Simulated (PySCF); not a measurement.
From one molecule to another.

First species: 1,1,2,2,3-pentafluoropropane, C3H3F5.
Z-matrix (Å and degrees, GFN2-xTB geometry), rows numbered from 1:
```
F 
C   1  1.3624
C   2  1.5330  1  109.68
F   3  1.3519  2  108.92  1  -168.81
F   3  1.3558  2  110.69  1    75.01
C   3  1.5475  2  112.05  1   -45.83
F   6  1.3411  3  110.82  2  -169.42
F   6  1.3472  3  109.64  2   -51.08
H   2  1.0943  1  108.30  3  -119.52
H   2  1.0942  1  108.21  3   119.72
H   6  1.1009  3  110.58  2    69.30
```

Second species: C5H5P3Si.
Bonds: C1–C2 (triple), C2–C3, C3–P4 (aromatic), P4–C5 (aromatic), C5–P6 (aromatic), P6–C7 (aromatic), C7–Si8, C7–P9 (aromatic), C3–P9 (aromatic). Hydrogens: H10 on C1; H11 on C5; H12, H13, H14 on Si8.

Levels: wB97X-D/def2-SVPD for dipole moment, HOMO energy, LUMO energy, HOMO–LUMO gap, static isotropic polarisability and electronic spatial extent ⟨r²⟩ about the centre of nuclear charge; TDDFT wB97X-D/def2-SVPD for lowest singlet excitation; TDA wB97X-D/def2-SVPD for lowest triplet excitation (Tamm–Dancoff); GFN2-xTB for rotational constant A and rotational constant C. Geometries: GFN2-xTB. All species are isolated and taken at one optimised geometry, non-relativistic unless stated. Electronic properties by PySCF.

The conformers computed, where there is a choice (atom-mapped SMILES and torsion angles):
- `[F:1][CH2:2][C:3]([F:4])([F:5])[CH:6]([F:7])[F:8]`: F1–C2–C3–F4 -169°, C2–C3–C6–F7 -169°

```json
{"property": "dipole moment", "column X": "0.26 D", "column Y": "1.74 D"}
{"property": "HOMO energy", "column X": "-8.76 eV", "column Y": "-11.83 eV"}
{"property": "LUMO energy", "column X": "-1.43 eV", "column Y": "2.28 eV"}
{"property": "HOMO–LUMO gap", "column X": "7.33 eV", "column Y": "14.11 eV"}
{"property": "lowest singlet excitation", "column X": "3.47 eV", "column Y": "9.29 eV"}
{"property": "lowest triplet excitation (Tamm–Dancoff)", "column X": "2.37 eV", "column Y": "8.83 eV"}
{"property": "static isotropic polarisability", "column X": "167.4 au", "column Y": "41.8 au"}
{"property": "electronic spatial extent ⟨r²⟩ about the centre of nuclear charge", "column X": "2304 bohr²", "column Y": "834 bohr²"}
{"property": "rotational constant A", "column X": "1.423 GHz", "column Y": "2.495 GHz"}
{"property": "rotational constant C", "column X": "0.453 GHz", "column Y": "1.431 GHz"}
```

(1) Which column belongs to which species?

(2) How does each property change from the first species to the second?

## Answers

(1) Column X is the second species and column Y the first. The first has 11 atoms and 66 electrons, the second 14 and 94.

(2) dipole moment -1.48 D; HOMO energy +3.07 eV; LUMO energy -3.71 eV; HOMO–LUMO gap -6.78 eV; lowest singlet excitation -5.82 eV; lowest triplet excitation (Tamm–Dancoff) -6.46 eV; static isotropic polarisability +125.6 au; electronic spatial extent ⟨r²⟩ about the centre of nuclear charge +1470 bohr²; rotational constant A -1.072 GHz; rotational constant C -0.978 GHz.

On the first: A dipole of 1.74 D is allowed in C1, and pure rotational transitions are dipole-allowed. The 8 singlets span 9.29 to 11.06 eV, and their oscillator strengths add up to 0.12.

On the second: The vertical singlet–triplet gap S1 − T1 is 1.10 eV (TDDFT singlet less Tamm–Dancoff triplet; S1: HOMO→LUMO+1, weight 0.68; T1: HOMO→LUMO, weight 0.81). No computed singlet falls in the visible range (750 to 380 nm, 1.65 to 3.26 eV); S1 lies 0.21 eV above its blue end.

Timing: of two timed runs behind this (TDDFT wB97X-D/def2-SVPD; inputs of 11 to 14 atoms), the shorter took 45 s of wall time and the longer 64 s, on one thread of Arm Neoverse N1 or Arm Neoverse V2. The hosts were shared, so the times are rough.
